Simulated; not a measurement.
Total energies of `COCC(F)CF`.

Cartesian coordinates in Å:
```
C 1.7809 -0.8090 0.6411
O 0.7179 -0.0471 1.1657
C -0.5567 -0.4861 0.7841
C -1.0019 -0.0121 -0.5844
F -0.3661 -0.7464 -1.5781
C -0.7244 1.4499 -0.8038
F -1.3645 1.8896 -1.9430
H 1.8750 -0.7001 -0.4438
H 2.6926 -0.4508 1.1194
H 1.6518 -1.8740 0.8735
H -0.6233 -1.5828 0.8116
H -1.2580 -0.0883 1.5241
H -2.0773 -0.1979 -0.6938
H 0.3474 1.6239 -0.9194
H -1.0934 2.0311 0.0467
```

Total charge 0; spin multiplicity 1. The structure was optimised at the PBE0-D4/def2-TZVP level. It is one conformer, not always the lowest. Basis def2-TZVPP, the Gaussian-basis code of the program.

RPA on PBE orbitals: Hartree–Fock energy of these orbitals -429.94434 Eh, correlation -2.23923 Eh (frozen core).

| functional | energy without D4 (Eh) | D4 term (kJ/mol) |
| --- | --- | --- |
| LDA (SPW92) | -429.02895 | – |
| PBE | -431.81999 | -27.0 |
| revPBE | -432.15809 | -93.4 |
| BLYP | -432.19071 | -59.9 |
| r2SCAN | -432.08838 | -7.2 |
| B97M-V | -432.21184 | – |
| PBE0 | -431.84308 | -22.6 |
| B3LYP | -432.31291 | -42.5 |
| r2SCANh | -432.06694 | -7.5 |
| r2SCAN0 | -432.03650 | -8.2 |
| HSE06 (plane-wave form) | -431.82227 | -20.8 |
| BHLYP | -432.09579 | -28.7 |
| CAM-B3LYP | -432.15215 | -22.5 |
| LC-ωPBE | -432.06038 | – |
| ωB97X-V | -432.17303 | – |
| ωB97M-V | -432.15319 | – |
| B2PLYP | -432.00272 | – |
| PBE-QIDH | -431.78764 | – |

B3LYP takes the VWN-RPA correlation (the form of Gaussian; ORCA's B3LYP/G). HSE06 is the plane-wave form, built on full-range PBE exchange. The double hybrids freeze the cores in their second-order part.

LC-ωPBE has ω = 0.4 bohr⁻¹.

Wall-clock times of runs on this molecule (15 atoms): LC-wPBE/def2-TZVPP single point, 9.5 s; PBE0-D4/def2-TZVPP single point, 12 s; wB97X-V/def2-TZVPP single point, 26 s; wB97M-V/def2-TZVPP single point, 39 s; PBE0-D4/def2-TZVP relaxation, 94 s; PBE0-D4/def2-TZVP vibrational analysis, 14 min. They ran on 4 threads of AMD EPYC 7571. The hosts were shared, and the program was a development build.
